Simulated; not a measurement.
B2Br2H4 (`[BH2-]1[Br+][BH2-][Br+]1`). The species carries charge 0 and has multiplicity 1.

```xyz
8

B    -1.311   -0.132    0.333
Br    0.427   -0.702    1.386
B     1.309    0.159   -0.327
Br   -0.386   -0.068   -1.562
H    -2.100   -1.018    0.360
H    -1.570    0.985    0.645
H     1.448    1.319   -0.115
H     2.183   -0.543   -0.719
```

Question: List the harmonic frequencies (cm⁻¹, unscaled) at PBE0-D4/def2-TZVP. (Best estimate.)

Answer: the program gave: 84, 174, 357, 439, 454, 502, 702, 725, 807, 814, 957, 1047, 1131, 1141, 2615, 2618, 2736, 2737.

Question: Is this a minimum?

Answer: Yes, all 18 modes are real.

Question: Give the ideal-gas thermochemistry at 298.15 K and 1 bar (rigid rotor, harmonic oscillator; point group C2v, symmetry number 2).

Answer: Zero-point energy 119.9 kJ/mol; H(298) − E = 137.6 kJ/mol; entropy 329.7 J/(mol·K), of which translation 174.0, rotation 110.2, vibration 45.5; G(298) − E = 39.3 kJ/mol. Modes under 100 cm⁻¹ are hindered rotations or soft bends, so the harmonic entropy is rough.

Question: Rotational constants (cm⁻¹)?

Answer: 0.2672, 0.04235, 0.03792.

Wall-clock times of runs on this molecule (8 atoms): PBE0-D4/def2-TZVP relaxation, 37 s; PBE0-D4/def2-TZVP vibrational analysis, 2.1 min. They ran on 4 threads of Arm Neoverse V1. The hosts were shared, and the program was a development build.
